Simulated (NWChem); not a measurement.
```
              SMILES  formula  geometry optimised at
-  -----------------  -------  ---------------------
A             C=CCBF   C3H6BF          PBE0/def2-SVP
B  [SiH3][SbH][SiH3]  Si2SbH7    PBE-D3(BJ)/def2-SVP
C             CNCC#C    C4H7N    PBE-D3(BJ)/def2-SVP
D            CC[Te]S  C2H6STe          PBE0/def2-SVP
```

Rank by dipole moment, lowest first, as NWChem gives it at B3LYP/def2-SVP; def2 core potentials past Kr. Flexible species stand in one conformer each, which need not be the lowest.

B (0.21 D), A (0.85 D), C (1.31 D), D (1.75 D)
